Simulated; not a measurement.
Nudged elastic band run: CH6ClNSi

Input file:

```yaml
crystal:
  periodic: [false, false, false]
  atoms:
    - { symbol: Si, position_ang: [0.45362, 0.145083, 0.039426] }
    - { symbol: "N", position_ang: [0.663457, 0.163058, 1.78065] }
    - { symbol: H, position_ang: [-0.190756, 0.065438, 2.343942] }
    - { symbol: H, position_ang: [1.365536, -0.486163, 2.156604] }
    - { symbol: H, position_ang: [1.815511, 0.309419, -0.563989] }
    - { symbol: C, position_ang: [-0.766278, 1.491459, -0.475942] }
    - { symbol: H, position_ang: [-1.753548, 1.337842, 0.005373] }
    - { symbol: H, position_ang: [-0.382046, 2.489995, -0.182556] }
    - { symbol: H, position_ang: [-0.916603, 1.477186, -1.573737] }
    - { symbol: Cl, position_ang: [-0.290092, -1.720116, -0.74187] }
basis:
  gaussian: { orbitals: cc-pVDZ }
hamiltonian:
  xc: blyp
neb:
  order_check: false
  images: 7
  f_tol: 0.05
  max_iterations: 60
  final_atoms:
    - { symbol: Si, position_ang: [0.3385, -0.00075697, -0.87802923] }
    - { symbol: "N", position_ang: [1.13705226, 0.05283863, 1.11672672] }
    - { symbol: H, position_ang: [0.3891709, -0.23411, 1.77299533] }
    - { symbol: H, position_ang: [1.48837872, 0.97862538, 1.41414727] }
    - { symbol: H, position_ang: [1.91074974, -0.62109158, 1.22930972] }
    - { symbol: C, position_ang: [-0.8830224, 1.467418, -0.44834073] }
    - { symbol: H, position_ang: [-1.63400092, 1.54203305, -1.26545317] }
    - { symbol: H, position_ang: [-1.44545795, 1.35665235, 0.5047663] }
    - { symbol: H, position_ang: [-0.33257407, 2.43647358, -0.43544706] }
    - { symbol: Cl, position_ang: [-0.96999528, -1.70488144, -0.22277414] }
  initial_path:
    images:
      - { positions_ang: [[0.45362, 0.145083, 0.039426], [0.663457, 0.163058, 1.78065], [-0.190756, 0.065438, 2.343942], [1.365536, -0.486163, 2.156604], [1.815511, 0.309419, -0.563989], [-0.766278, 1.491459, -0.475942], [-1.753548, 1.337842, 0.005373], [-0.382046, 2.489995, -0.182556], [-0.916603, 1.477186, -1.573737], [-0.290092, -1.720116, -0.74187]] }
      - { positions_ang: [[0.34191046, 0.11011676, 0.02717678], [0.7789473, 0.11777539, 1.75354074], [-0.0820437, -0.02709756, 2.30464225], [1.52273152, -0.30234665, 2.17181088], [1.77096, 0.23466149, -0.34748909], [-0.79391022, 1.50273927, -0.51062216], [-1.79635012, 1.32356332, -0.21499646], [-0.50474397, 2.44420697, -0.09076398], [-0.77702359, 1.59116945, -1.55840746], [-0.46167668, -1.72158744, -0.7469905]] }
      - { positions_ang: [[0.23020093, 0.07515052, 0.01492756], [0.89443759, 0.07249277, 1.72643148], [0.02666859, -0.11963312, 2.26534249], [1.67992704, -0.11853029, 2.18701775], [1.72640901, 0.15990398, -0.13098918], [-0.82154243, 1.51401953, -0.54530231], [-1.83915224, 1.30928464, -0.43536592], [-0.62744195, 2.39841895, 0.00102805], [-0.63744418, 1.70515291, -1.54307792], [-0.63326135, -1.72305888, -0.752111]] }
      - { positions_ang: [[0.11849139, 0.04018427, 0.00267834], [1.00992789, 0.02721016, 1.69932222], [0.13538089, -0.21216867, 2.22604274], [1.83712255, 0.06528606, 2.20222463], [1.68185801, 0.08514647, 0.08551074], [-0.84917465, 1.5252998, -0.57998247], [-1.88195436, 1.29500596, -0.65573538], [-0.75013992, 2.35263092, 0.09282007], [-0.49786478, 1.81913636, -1.52774838], [-0.80484603, -1.72453033, -0.7572315]] }
      - { positions_ang: [[0.00678185, 0.00521803, -0.00957088], [1.12541819, -0.01807245, 1.67221296], [0.24409318, -0.30470423, 2.18674298], [1.99431807, 0.24910241, 2.21743151], [1.63730702, 0.01038896, 0.30201065], [-0.87680686, 1.53658007, -0.61466263], [-1.92475648, 1.28072727, -0.87610484], [-0.8728379, 2.3068429, 0.18461209], [-0.35828537, 1.93311982, -1.51241884], [-0.9764307, -1.72600177, -0.76235201]] }
      - { positions_ang: [[0.08971139, 0.00372428, -0.22668547], [1.12832671, -0.00034468, 1.5333414], [0.28036261, -0.28705567, 2.08330607], [1.86783324, 0.43148316, 2.01661045], [1.7056677, -0.14748118, 0.53383541], [-0.87836075, 1.51928955, -0.57308216], [-1.85206759, 1.34605372, -0.97344192], [-1.01599291, 2.06929526, 0.26465065], [-0.35185754, 2.05895826, -1.2431759], [-0.97482185, -1.72072169, -0.62745754]] }
      - { positions_ang: [[0.17264092, 0.00223053, -0.44380005], [1.13123523, 0.01738309, 1.39446984], [0.31663204, -0.26940712, 1.97986916], [1.7413484, 0.6138639, 1.81578939], [1.77402838, -0.30535131, 0.76566018], [-0.87991463, 1.50199904, -0.53150168], [-1.7793787, 1.41138016, -1.070779], [-1.15914793, 1.83174763, 0.3446892], [-0.34542972, 2.1847967, -0.97393295], [-0.97321299, -1.71544161, -0.49256307]] }
      - { positions_ang: [[0.25557046, 0.00073678, -0.66091464], [1.13414375, 0.03511086, 1.25559828], [0.35290147, -0.25175856, 1.87643224], [1.61486356, 0.79624464, 1.61496833], [1.84238906, -0.46322145, 0.99748495], [-0.88146852, 1.48470852, -0.48992121], [-1.70668981, 1.4767066, -1.16811609], [-1.30230294, 1.59419999, 0.42472775], [-0.3390019, 2.31063514, -0.70469001], [-0.97160414, -1.71016153, -0.35766861]] }
      - { positions_ang: [[0.3385, -0.00075697, -0.87802923], [1.13705226, 0.05283863, 1.11672672], [0.3891709, -0.23411, 1.77299533], [1.48837872, 0.97862538, 1.41414727], [1.91074974, -0.62109158, 1.22930972], [-0.8830224, 1.467418, -0.44834073], [-1.63400092, 1.54203305, -1.26545317], [-1.44545795, 1.35665235, 0.5047663], [-0.33257407, 2.43647358, -0.43544706], [-0.96999528, -1.70488144, -0.22277414]] }
```

Command:

```bash
$ dft run input.yaml --threads 2 --pin off --max-ram 3072MiB --backend cpu --events-out ev --progress --plain --runs-dir out
```

Output, in part (warnings, iteration lines, the closing report on the highest movable image, with atoms numbered from 0):

```
NEB end point (image 0): max|allowed force component| = 2.350e-2 eV/Å (the criterion of neb.relax_end_points is 1.000e-2)
NEB end point (image 8): max|allowed force component| = 2.145e-2 eV/Å (the criterion of neb.relax_end_points is 1.000e-2)
NEB iter   1: max|band force component| = 8.207e0 eV/Å  barrier→ = 5.2975 eV  barrier← = 4.1411 eV  Δτ_max = 0.2000 Å  (270 SCF iters)
NEB iter   2: max|band force component| = 2.727e0 eV/Å  barrier→ = 3.5977 eV  barrier← = 2.4413 eV  Δτ_max = 0.1974 Å  (236 SCF iters)
NEB iter   3: max|band force component| = 2.034e0 eV/Å  barrier→ = 2.8234 eV  barrier← = 1.6670 eV  Δτ_max = 0.1971 Å  (218 SCF iters)
NEB iter   4: max|band force component| = 1.217e0 eV/Å  barrier→ = 2.3041 eV  barrier← = 1.1477 eV  Δτ_max = 0.1990 Å  (213 SCF iters)
NEB iter   5: max|band force component| = 7.881e-1 eV/Å  barrier→ = 2.4985 eV  barrier← = 1.3422 eV  Δτ_max = 0.2000 Å  (218 SCF iters)
NEB iter   6: max|band force component| = 6.677e-1 eV/Å  barrier→ = 2.8475 eV  barrier← = 1.6911 eV  Δτ_max = 0.0918 Å  (210 SCF iters)
NEB iter   7: max|band force component| = 1.601e0 eV/Å  barrier→ = 2.8466 eV  barrier← = 1.6902 eV  CI = image 4  Δτ_max = 0.1980 Å  (204 SCF iters)
NEB iter   8: max|band force component| = 1.225e0 eV/Å  barrier→ = 2.9255 eV  barrier← = 1.7692 eV  CI = image 4  Δτ_max = 0.1969 Å  (212 SCF iters)
NEB iter   9: max|band force component| = 6.570e-1 eV/Å  barrier→ = 2.8430 eV  barrier← = 1.6867 eV  CI = image 4  Δτ_max = 0.1986 Å  (203 SCF iters)
NEB iter  10: max|band force component| = 3.505e-1 eV/Å  barrier→ = 2.8263 eV  barrier← = 1.6699 eV  CI = image 4  Δτ_max = 0.1550 Å  (197 SCF iters)
NEB iter  11: max|band force component| = 2.841e-1 eV/Å  barrier→ = 2.8028 eV  barrier← = 1.6464 eV  CI = image 4  Δτ_max = 0.1651 Å  (202 SCF iters)
NEB iter  12: max|band force component| = 1.586e-1 eV/Å  barrier→ = 2.7967 eV  barrier← = 1.6403 eV  CI = image 4  Δτ_max = 0.0633 Å  (200 SCF iters)
NEB iter  13: max|band force component| = 9.018e-2 eV/Å  barrier→ = 2.7934 eV  barrier← = 1.6370 eV  CI = image 4  Δτ_max = 0.1057 Å  (205 SCF iters)
NEB iter  14: max|band force component| = 1.154e-1 eV/Å  barrier→ = 2.7900 eV  barrier← = 1.6336 eV  CI = image 4  Δτ_max = 0.0529 Å  (198 SCF iters)
NEB iter  15: max|band force component| = 1.144e-1 eV/Å  barrier→ = 2.7863 eV  barrier← = 1.6300 eV  CI = image 4  Δτ_max = 0.0529 Å  (199 SCF iters)
NEB iter  16: max|band force component| = 8.800e-2 eV/Å  barrier→ = 2.7813 eV  barrier← = 1.6249 eV  CI = image 4  Δτ_max = 0.0528 Å  (199 SCF iters)
NEB iter  17: max|band force component| = 1.024e-1 eV/Å  barrier→ = 2.7746 eV  barrier← = 1.6183 eV  CI = image 4  Δτ_max = 0.1060 Å  (206 SCF iters)
NEB iter  18: max|band force component| = 1.292e-1 eV/Å  barrier→ = 2.7582 eV  barrier← = 1.6019 eV  CI = image 4  Δτ_max = 0.1061 Å  (202 SCF iters)
NEB iter  19: max|band force component| = 2.331e-1 eV/Å  barrier→ = 2.7409 eV  barrier← = 1.5845 eV  CI = image 4  Δτ_max = 0.0529 Å  (204 SCF iters)
NEB iter  20: max|band force component| = 2.786e-1 eV/Å  barrier→ = 2.7327 eV  barrier← = 1.5764 eV  CI = image 4  Δτ_max = 0.1057 Å  (203 SCF iters)
NEB iter  21: max|band force component| = 3.409e-1 eV/Å  barrier→ = 2.7202 eV  barrier← = 1.5638 eV  CI = image 4  Δτ_max = 0.1054 Å  (205 SCF iters)
NEB iter  22: max|band force component| = 3.171e-1 eV/Å  barrier→ = 2.7156 eV  barrier← = 1.5593 eV  CI = image 4  Δτ_max = 0.0241 Å  (202 SCF iters)
NEB iter  23: max|band force component| = 2.108e-1 eV/Å  barrier→ = 2.7138 eV  barrier← = 1.5574 eV  CI = image 4  Δτ_max = 0.0321 Å  (187 SCF iters)
NEB iter  24: max|band force component| = 6.630e-2 eV/Å  barrier→ = 2.7123 eV  barrier← = 1.5560 eV  CI = image 4  Δτ_max = 0.0275 Å  (183 SCF iters)
NEB iter  25: max|band force component| = 2.510e-2 eV/Å  barrier→ = 2.7123 eV  barrier← = 1.5560 eV  CI = image 4  Δτ_max = 0.0000 Å  (383 SCF iters)
Total energy: -23023.13038007 eV, -846.0844358293 hartree
Atom 0 at     0.352958    -0.082788    -0.375516 Å, force     0.003324     0.003762     0.001446 eV/Å
Atom 1 at     0.732587    -0.022980     1.516015 Å, force     0.003535     0.002301    -0.001877 eV/Å
Atom 2 at     1.003371    -0.917871     1.948478 Å, force     0.001606    -0.002891     0.001031 eV/Å
Atom 3 at     0.333335     0.616120     2.232261 Å, force    -0.002586     0.001535     0.004574 eV/Å
Atom 4 at     1.736646     0.085523     0.535704 Å, force    -0.005405    -0.002842    -0.002584 eV/Å
Atom 5 at    -0.615229     1.560197    -0.558067 Å, force     0.000527    -0.000170    -0.000700 eV/Å
Atom 6 at    -1.532328     1.547275     0.068815 Å, force     0.000964    -0.000867     0.000029 eV/Å
Atom 7 at     0.025707     2.414118    -0.252271 Å, force    -0.000900     0.001336    -0.000644 eV/Å
Atom 8 at    -0.918587     1.720751    -1.612271 Å, force     0.000414    -0.000858    -0.000211 eV/Å
Atom 9 at    -1.119659    -1.647144    -0.715248 Å, force    -0.001479    -0.001305    -0.001064 eV/Å
Dipole moment:     0.211564     0.390160     0.562939 e Å
```

The run converged. The profile has 2 maxima (images 4, 7) with wells between them (image 6): this band takes more than one step, which may be the mechanism or a detour left from its start path. Neighbouring images differ by up to 2.5 eV, so the band resolves the path poorly. A vibrational analysis at the climbing image gives one clearly imaginary mode, 1358i cm⁻¹: a first-order saddle point. The orbitals stay closed-shell, which can raise the energy where a bond breaks towards radicals; this wasn't checked here.

Final band (atoms are numbered from 1 in the order of the input):

```
image  path coordinate (Å)  energy (kJ/mol)  Si1–H5 (Å)  N2–H5 (Å)
    0                 0.00              0.0        1.50       2.62
    1                 1.25             13.2        1.51       2.69
    2                 2.49             12.9        1.51       2.79
    3                 3.74             17.7        1.50       2.59
    4                 4.98            261.7        1.67       1.41
    5                 6.52            112.9        2.74       1.03
    6                 8.06            111.8        2.67       1.03
    7                 9.61            117.9        2.68       1.03
    8                11.15            111.6        2.70       1.03
```

Run time: 120 s on 2 threads of AMD EPYC 9R45 96-Core Processor (Zen 5), with other jobs on the host, peak memory 0.16 GiB.
